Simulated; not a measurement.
**Relative stability**

The two ends of one reaction step of CH$_{9}$NOSi, closed shell (PBE0-D4/def2-TZVP).

A:

| atom | x (Å) | y (Å) | z (Å) |
| --- | --- | --- | --- |
| Si1 | -0.6447 | -1.2074 | 0.3046 |
| N2 | 1.0472 | -1.4155 | 0.3553 |
| O3 | -1.2376 | -0.3271 | -0.9528 |
| C4 | -0.9137 | 1.0260 | -1.1526 |
| H5 | -0.9903 | -0.5229 | 1.5801 |
| H6 | -1.3066 | -2.5192 | 0.1379 |
| H7 | 1.5725 | 1.7396 | 1.0467 |
| H8 | 1.7699 | 1.8164 | 1.7627 |
| H9 | 1.6485 | -0.7989 | 0.8733 |
| H10 | 1.5538 | -1.9804 | -0.3046 |
| H11 | 0.1438 | 1.1504 | -1.4140 |
| H12 | -1.5190 | 1.4095 | -1.9761 |
| H13 | -1.1239 | 1.6296 | -0.2605 |

B:

```tsv
atom	x (Å)	y (Å)	z (Å)
Si1	-0.1296	-0.3443	-0.1801
N2	1.7454	-1.4528	1.2766
O3	-1.3386	0.2865	-1.1354
C4	-1.6186	1.6589	-1.1250
H5	-0.4938	-0.0080	1.2243
H6	-0.2022	-1.7814	-0.5178
H7	2.2257	-0.7567	1.8336
H8	1.1262	0.3387	-0.5974
H9	1.3624	-2.1434	1.9108
H10	2.4371	-1.9156	0.6994
H11	-0.7519	2.2550	-1.4424
H12	-2.4394	1.8571	-1.8186
H13	-1.9228	2.0061	-0.1279
```

Computed with an electronic-structure code (basis: def2-TZVPP); correlated methods freeze the cores. B3LYP uses VWN-RPA correlation.

Problem. Which structure is lower at CCSD(T), and by how much? (Judge from chemistry; the value comes from the calculation.)

Solution. By the calculation: A, by 0.305 eV (electronic energy, against the other). By their contacts, A is a complex of CH₇NOSi ([CH3][O][SiH2][NH2]) + H₂ and B is a complex of CH₆OSi ([CH3][O][SiH3]) + NH₃.

All methods give the same order:

| method | E(B) − E(A) (eV) |
| --- | --- |
| SPW92 | 0.172 |
| PBE-D4 | 0.254 |
| BLYP-D4 | 0.335 |
| r2SCAN-D4 | 0.326 |
| B97M-V | 0.277 |
| PBE0-D4 | 0.260 |
| B3LYP-D4 | 0.332 |
| r2SCAN0-D4 | 0.316 |
| BHLYP-D4 | 0.331 |
| CAM-B3LYP-D4 | 0.334 |
| wB97X-V | 0.304 |
| wB97M-V | 0.301 |
| B2PLYP | 0.331 |
| PBE-QIDH | 0.291 |
| RPA on PBE | 0.284 |
| HF | 0.361 |
| MP2 | 0.363 |
| CCSD | 0.302 |
| CCSD(T) | 0.305 |

The T1 diagnostic stays at or below 0.011.

Labels in which every atom is bracketed show which atoms are joined, not bond orders.

For scale, one of the runs: CCSD(T)/def2-TZVPP, 261 basis functions, launched by `dft run in.yaml --threads 4 --pin off --events-out ev --progress --plain --max-ram 9574MiB`. Hardware: 4 CPU threads of an Arm Neoverse V1, shared host. Wall time 2.2 min; peak host memory 6.2 GiB.
